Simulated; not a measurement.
Reactions of CH9AlSi3, SMILES `[SiH3][SiH2][SiH]1[CH2][AlH]1`.

Program: an electronic-structure code. Geometries: PBE0-D4/def2-TZVP. ΔE: electronic, gas phase. CCSD(T)/CBS adds triple-zeta CCSD(T) − MP2 to the extrapolated MP2 energy (def2 sets, frozen cores). This one scheme is used for every species. Functionals use def2-TZVPP. def2 core potentials past Kr. For Br, In, Sn outer-core shells are correlated without core-valence functions, which leaves a few kJ/mol of doubt a bond. Scalar relativity is left out up to krypton. One conformer a species, not always the lowest.

```
                                                                                                          reaction  ωB97X-V (kJ/mol)  MP2/CBS(def2) (kJ/mol)  PBE0-D4 (kJ/mol)
                              `[SiH3][SiH2][SiH]1[CH2][AlH]1` + `OCO` → `OC(O)[SiH2][SiH3]` + `[CH2]1[AlH][SiH2]1`                49                      55                62
                                   `[SiH3][SiH2][SiH]1[CH2][AlH]1` + HCl → `[SiH3][SiH2]Cl` + `[CH2]1[AlH][SiH2]1`               -71                     -71               -57
                              `[SiH3][SiH2][SiH]1[CH2][AlH]1` + `BNC` → `BN(C)[SiH2][SiH3]` + `[CH2]1[AlH][SiH2]1`               -11                     -15                 4
                   `[SiH3][SiH2][SiH]1[CH2][AlH]1` + `[OH][SnH3]` → `[SiH3][SiH2][O][SnH3]` + `[CH2]1[AlH][SiH2]1`               -78                     -79               -59
                    `[SiH3][SiH2][SiH]1[CH2][AlH]1` + `FC[SiH3]` → `FC([SiH3])[SiH2][SiH3]` + `[CH2]1[AlH][SiH2]1`                33                      37                44
                               `[SiH3][SiH2][SiH]1[CH2][AlH]1` + SiH₄ → `[SiH3][SiH]1[CH2][AlH]1` + `[SiH3][SiH3]`                 6                      10                 7
      `[SiH3][SiH2][SiH]1[CH2][AlH]1` + `[AlH2][NH][SiH3]` → `[AlH2][N]([SiH3])[SiH3]` + `[SiH3][SiH]1[CH2][AlH]1`               -42                     -51               -31
              `[SiH3][SiH2][SiH]1[CH2][AlH]1` + `[OH][InH][Br]` → `[SiH3][O][InH][Br]` + `[SiH3][SiH]1[CH2][AlH]1`               -98                    -105               -80
                               `[SiH3][SiH2][SiH]1[CH2][AlH]1` + `CBS` → `CB([SiH3])S` + `[SiH3][SiH]1[CH2][AlH]1`                24                      24                26
`[SiH3][SiH2][SiH]1[CH2][AlH]1` + `[SiH3][NH][AlH][Cl]` → `[SiH3][N]([SiH3])[AlH][Cl]` + `[SiH3][SiH]1[CH2][AlH]1`               -44                     -54               -34
```

Give the CCSD(T)/CBS values in the same order. (Best estimate.)

The program gave: 54, -66, -11, -77, 37, 8, -44, -99, 23, -47 kJ/mol.

Largest T1 diagnostic: 0.014, for `[SiH3][SiH2][SiH]1[CH2][AlH]1`.

Wall times of runs on species here (2 to 15 atoms): PBE0-D4/def2-TZVPP single point (23 runs), 0.2 to 9.5 s each on 2 to 4 threads, plus one NVIDIA H100 GPU for 2 of the runs; wB97X-V/def2-TZVPP single point (23 runs), 0.6 to 15 s each on 2 to 4 threads, plus one NVIDIA H100 GPU for 2 of the runs; CCSD(T)/def2-TZVPP single point (23 runs), 0.25 s to 18 min each on 2 to 4 threads, plus one NVIDIA H100 GPU for 2 of the runs; PBE0-D4/def2-TZVP relaxation (23 runs), 0.65 s to 2 min each on 2 to 4 threads, plus one NVIDIA H100 GPU for 2 of the runs; PBE0-D4/def2-TZVP vibrational analysis (18 runs), 1.5 s to 4.5 min each on 2 to 4 threads, plus one NVIDIA H100 GPU for one of the runs. They ran on various AMD EPYC, Arm Neoverse and Intel Xeon processors (where recorded). Some hosts and some GPUs were shared, and the program was a development build.
